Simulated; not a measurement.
C₄H₁₀N, SMILES [CH2]C(N)(C)C, multiplicity 2.

Coordinates come from a B3LYP-D3(BJ)/def2-SVP optimisation. The isomer is the one that the SMILES or the coordinates give; other isomers of the formula were not compared. Other conformers were not sampled.

Two levels are set side by side: PBE/def2-TZVPD and CAM-B3LYP/def2-TZVPD. Energy differences of separate SCF runs at the same geometry; the states with an electron removed or added have multiplicity 1 and 1. Differences are taken from unrounded values.

```csv
quantity,CAM-B3LYP,PBE,PBE minus CAM-B3LYP
vertical ionisation energy (eV),8.24,7.82,-0.42
```
